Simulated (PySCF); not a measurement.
**Removing the step error of a finite difference**

System: CdTe, singlet, geometry from GFN2-xTB (such geometries of metal compounds can be far from the true shape) (core potentials on Cd, Te). Level: HF/def2-SVPD, polarisability (PySCF). Sums are taken with unrounded values, so a last digit can differ.

Second differences of the energy in a field along z gave a polarisability along z of 139.856 bohr³ at step 0.005 and 140.996 bohr³ at step 0.02 (atomic units).

Q: Extrapolate to zero step.

A: The leading error of a symmetric difference goes as h², so A(h) = A0 + c h². Then c = (140.996 - (139.856))/(0.02² - 0.005²) = 3040 (atomic units) and A0 = 139.856 - c × 0.005² = 139.780 bohr³. The analytic value from the same program and level is 139.779 bohr³: the smaller step missed it by 0.077, the extrapolation by 0.001.
